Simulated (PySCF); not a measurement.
PySCF input (CCSD(T)/cc-pVDZ):

```python
from pyscf import gto, scf, mp, cc as ccmod

mol = gto.M(
    atom='''
    O    -0.00000000   -0.00000000   -0.89733765
    Si    0.00000000    0.00000000    0.64592666
    H    -0.00000000   -0.00000000   -1.86427210
    ''',
    basis='cc-pvdz',
    charge=1,
    spin=0,
    verbose=4,
)

mf = scf.RHF(mol)
mf.conv_tol = 1e-10
mf.max_cycle = 100
mf.kernel()
mp2 = mp.MP2(mf, frozen=6).run()
cc = ccmod.CCSD(mf, frozen=6)
cc.max_cycle = 100
cc.kernel()
et = cc.ccsd_t()
print(f'E(CCSD(T)) = {cc.e_tot + et:.9f}')
```

Output:

```
PySCF version 2.14.0

[INPUT] verbose = 4
[INPUT] num. atoms = 3
[INPUT] num. electrons = 22
[INPUT] charge = 1
[INPUT] spin (= nelec alpha-beta = 2S) = 0
[INPUT] symmetry False subgroup None
[INPUT] Mole.unit = angstrom
[INPUT] Symbol           X                Y                Z      unit          X                Y                Z       unit  Magmom
[INPUT]  1 O      0.000000000000   0.000000000000  -0.897337650000 AA    0.000000000000   0.000000000000  -1.695722399761 Bohr   0.0
[INPUT]  2 Si     0.000000000000   0.000000000000   0.645926660000 AA    0.000000000000   0.000000000000   1.220624483955 Bohr   0.0
[INPUT]  3 H      0.000000000000   0.000000000000  -1.864272100000 AA    0.000000000000   0.000000000000  -3.522963690668 Bohr   0.0

nuclear repulsion = 45.7337477350884
number of shells = 13
number of NR pGTOs = 74
number of NR cGTOs = 37
basis = cc-pvdz
ecp = {}

******** <class 'pyscf.scf.hf.RHF'> ********
method = RHF
initial guess = minao
damping factor = 0
level_shift factor = 0
DIIS = <class 'pyscf.scf.diis.CDIIS'>
diis_start_cycle = 1
diis_space = 8
diis_damp = 0
SCF conv_tol = 1e-10
SCF conv_tol_grad = None
SCF max_cycles = 100
direct_scf = True
direct_scf_tol = 1e-13
Set gradient conv threshold to 1e-05
Initial guess from minao.
init E= -364.393871371294
  HOMO = -0.373474720822887  LUMO = -0.0171162183675198  gap/eV = 9.69701
cycle= 1 E= -364.078438397578  delta_E= 0.315  |g|= 0.409  |ddm|= 1.44
  HOMO = -0.735809802674249  LUMO = -0.216667671792787  gap/eV = 14.12658
cycle= 2 E= -364.110449561997  delta_E= -0.032  |g|= 0.263  |ddm|= 0.597
  HOMO = -0.723508690729804  LUMO = -0.203629551489302  gap/eV = 14.14663
cycle= 3 E= -364.12386404963  delta_E= -0.0134  |g|= 0.04  |ddm|= 0.15
  HOMO = -0.713087984777741  LUMO = -0.191168758990846  gap/eV = 14.20215
cycle= 4 E= -364.124345725222  delta_E= -0.000482  |g|= 0.00511  |ddm|= 0.0544
  HOMO = -0.713834791513352  LUMO = -0.191713539008367  gap/eV = 14.20764
cycle= 5 E= -364.124359303171  delta_E= -1.36e-05  |g|= 0.00104  |ddm|= 0.00947
  HOMO = -0.713735986338683  LUMO = -0.191618305245728  gap/eV = 14.20755
cycle= 6 E= -364.124360003916  delta_E= -7.01e-07  |g|= 0.000261  |ddm|= 0.00205
  HOMO = -0.713750229852731  LUMO = -0.191636432590426  gap/eV = 14.20744
cycle= 7 E= -364.124360043286  delta_E= -3.94e-08  |g|= 6.09e-05  |ddm|= 0.000491
  HOMO = -0.713742945270078  LUMO = -0.191634291878774  gap/eV = 14.20730
cycle= 8 E= -364.124360045297  delta_E= -2.01e-09  |g|= 9.65e-06  |ddm|= 0.000113
  HOMO = -0.713743266611361  LUMO = -0.191634959828839  gap/eV = 14.20729
cycle= 9 E= -364.124360045339  delta_E= -4.15e-11  |g|= 1.1e-06  |ddm|= 1.41e-05
  HOMO = -0.713743333600551  LUMO = -0.191635001271301  gap/eV = 14.20729
Extra cycle  E= -364.124360045339  delta_E= -4.55e-13  |g|= 4.16e-07  |ddm|= 1.16e-06
converged SCF energy = -364.124360045339

******** <class 'pyscf.mp.mp2.RMP2'> ********
nocc = 5, nmo = 31
frozen orbitals 6
E(RMP2) = -364.374068567795  E_corr = -0.249708522455591
E(SCS-RMP2) = -364.370583962855  E_corr = -0.246223917515579
E_corr(same-spin) = -0.0616457416513039
E_corr(oppo-spin) = -0.188062780804287

******** <class 'pyscf.cc.ccsd.CCSD'> ********
CC2 = 0
CCSD nocc = 5, nmo = 31
frozen orbitals 6
max_cycle = 100
direct = 0
conv_tol = 1e-07
conv_tol_normt = 1e-05
diis_space = 6
diis_start_cycle = 0
diis_start_energy_diff = 1e+09
Init t2, MP2 energy = -364.374068564313  E_corr(MP2) -0.249708518974329
Init E_corr(CCSD) = -0.249708518974397
cycle = 1  E_corr(CCSD) = -0.253830470492416  dE = -0.00412195152  norm(t1,t2) = 0.0665294
cycle = 2  E_corr(CCSD) = -0.263239622458299  dE = -0.00940915197  norm(t1,t2) = 0.0242536
cycle = 3  E_corr(CCSD) = -0.263794607460648  dE = -0.000554985002  norm(t1,t2) = 0.0143197
cycle = 4  E_corr(CCSD) = -0.26594247691945  dE = -0.00214786946  norm(t1,t2) = 0.0058845
cycle = 5  E_corr(CCSD) = -0.265886929998261  dE = 5.55469212e-05  norm(t1,t2) = 0.00107709
cycle = 6  E_corr(CCSD) = -0.265847815983401  dE = 3.91140149e-05  norm(t1,t2) = 0.000380392
cycle = 7  E_corr(CCSD) = -0.265854510022978  dE = -6.69403958e-06  norm(t1,t2) = 0.000112831
cycle = 8  E_corr(CCSD) = -0.265857542460633  dE = -3.03243766e-06  norm(t1,t2) = 2.4956e-05
cycle = 9  E_corr(CCSD) = -0.265856720671909  dE = 8.21788724e-07  norm(t1,t2) = 6.66601e-06
cycle = 10  E_corr(CCSD) = -0.265856955336644  dE = -2.34664735e-07  norm(t1,t2) = 1.83575e-06
cycle = 11  E_corr(CCSD) = -0.265856978879313  dE = -2.35426687e-08  norm(t1,t2) = 4.66435e-07
CCSD converged
E(CCSD) = -364.3902170242183  E_corr = -0.2658569788793126
CCSD(T) correction = -0.00720069396276646
E(CCSD(T)) = -364.397417718
```
